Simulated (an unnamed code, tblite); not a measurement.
Removing an electron: Cu(py)(CF3) (C6H5CuF3N). The state is a singlet with charge 0. Geometry: PBE-D4/def2-SVP. The unnamed code, gas phase; energy differences of separate SCF runs; the oxidised species was run as a doublet alone.

Cartesian coordinates in Å:
```
Cu 0.779 1.617 0.391
N -0.035 -0.072 -0.021
C -1.145 -0.136 -0.797
C -1.767 -1.347 -1.117
C -1.226 -2.542 -0.620
C -0.077 -2.477 0.183
C 0.487 -1.227 0.459
H -1.537 0.824 -1.167
H -2.666 -1.345 -1.750
H -1.693 -3.510 -0.854
H 0.385 -3.385 0.596
H 1.388 -1.132 1.084
C 1.600 3.317 0.811
F 2.537 3.728 -0.112
F 2.266 3.327 2.018
F 0.704 4.361 0.894
```

The xTB rows come from tblite.

```csv
level,−HOMO (eV),vertical IE (eV),−LUMO (eV),HOMO–LUMO gap (eV),remarks
GFN1-xTB,10.73,13.55,9.36,1.37,–
GFN2-xTB,9.59,12.72,8.71,0.88,–
PBE-D4/def2-TZVP,5.02,8.13,3.24,1.78,restricted SCF unstable in HF (singlet)
PBE0-D4/def2-TZVP,6.19,8.20,2.42,3.76,restricted SCF unstable in HF (singlet)
ωB97X-V/def2-TZVP,8.56,8.30,0.34,8.22,restricted SCF unstable in HF (singlet)
```

Relaxing the oxidised species (PBE-D4/def2-SVP) changes its energy by -0.26 eV at PBE-D4/def2-TZVP, so the adiabatic ionisation energy to this nearest minimum is 7.87 eV. At PBE0-D4/def2-TZVP it is 7.86 eV.    Raw xTB energy differences between charge states are shifted by several eV; the methods need an empirical correction for them.

Hardware: 11 runs behind this (inputs of 16 atoms), on 1 to 2 threads of AMD EPYC 7R13, plus one NVIDIA H100 GPU for 7 of the runs. The unnamed code was a development build.
